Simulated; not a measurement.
AlH2(nPr) (C3H9Al), 13 atoms. Hardware: 4 threads of Intel Xeon Platinum 8259CL on a shared host.

Correlated methods freeze 8 core orbitals.

Problem. How many basis functions does each of these runs have, and roughly what does it cost? B2PLYP/def2-TZVP, charge 0 singlet, energy, from earlier orbitals; r2SCAN-D4/def2-TZVPD, charge -1 doublet at the geometry of the charge 0 singlet, energy, from earlier orbitals; PBE-D4/def2-TZVP, charge 0 singlet, energy and forces, from earlier orbitals; r2SCAN-D4/def2-SVP, charge 0 singlet, relaxation, 4 steps; r2SCAN-D4/def2-TZVP, charge 0 singlet, energy, from earlier orbitals; PBE0-D4/def2-TZVP, charge 0 triplet at the geometry of the charge 0 singlet, energy; PBE-D4/def2-TZVP, charge 0 triplet at the geometry of the charge 0 singlet, energy, from earlier orbitals; revPBE-D4/def2-TZVP, charge 0 singlet, energy, from earlier orbitals; PBE0-D4/def2-TZVPD, charge -1 doublet at the geometry of the charge 0 singlet, energy, from earlier orbitals; MP2/def2-TZVP, charge 0 singlet, energy, from earlier orbitals; LDA (SPW92)/def2-TZVP, charge 0 singlet, energy, from earlier orbitals; B3LYP-D4/def2-TZVP, charge 0 singlet, energy, from earlier orbitals.

Solution. Other jobs shared the machine, so times can vary by a factor of up to 3. A dash marks memory too small to be measured apart from the calling script's.

```csv
run,functions,fitting or Cholesky vectors,wall time,peak host memory (GiB)
"LDA (SPW92)/def2-TZVP, charge 0 singlet, energy, from earlier orbitals",184,1195,0.9 s,–
"revPBE-D4/def2-TZVP, charge 0 singlet, energy, from earlier orbitals",184,1195,1.4 s,–
"MP2/def2-TZVP, charge 0 singlet, energy, from earlier orbitals",184,1269,1.6 s,–
"B3LYP-D4/def2-TZVP, charge 0 singlet, energy, from earlier orbitals",184,1195,1.7 s,–
"PBE-D4/def2-TZVP, charge 0 singlet, energy and forces, from earlier orbitals",184,1195,1.8 s,–
"r2SCAN-D4/def2-TZVP, charge 0 singlet, energy, from earlier orbitals",184,1195,2.3 s,–
"PBE-D4/def2-TZVP, charge 0 triplet at the geometry of the charge 0 singlet, energy, from earlier orbitals",184,1195,2.7 s,–
"B2PLYP/def2-TZVP, charge 0 singlet, energy, from earlier orbitals",184,1269,3 s,–
"PBE0-D4/def2-TZVP, charge 0 triplet at the geometry of the charge 0 singlet, energy",184,1215,4.8 s,–
"PBE0-D4/def2-TZVPD, charge -1 doublet at the geometry of the charge 0 singlet, energy, from earlier orbitals",235,1275,6 s,0.74
"r2SCAN-D4/def2-TZVPD, charge -1 doublet at the geometry of the charge 0 singlet, energy, from earlier orbitals",235,1245,6.5 s,–
"r2SCAN-D4/def2-SVP, charge 0 singlet, relaxation, 4 steps",105,1189,7.5 s,–
```
